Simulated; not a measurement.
System: AlH, charge 0, multiplicity 1. 
Structure (B3LYP-D3(BJ)/def2-TZVP minimum search):
```
Al
H 1 1.6619
```
Charge 0, spin multiplicity 1.

Basis-set convergence of Hartree-Fock and MP2 correlation energies (hartree) with the program. Frozen core in correlated methods unless marked; unrestricted references for open shells; no spin-orbit coupling. No relativistic terms.

```
basis            functions       E(HF)  E(corr, MP2)
---------------  ---------  ----------  ------------
aug-cc-pV(D+d)Z         41  -242.45598      -0.05445
aug-cc-pV(T+d)Z         78  -242.46246      -0.06320
aug-cc-pV(Q+d)Z        135         [?]           [?]
```

**Question.** Complete the blanks.

**Answer.** 
- aug-cc-pV(Q+d)Z, E(HF): -242.46409
- aug-cc-pV(Q+d)Z, E(corr, MP2): -0.06649
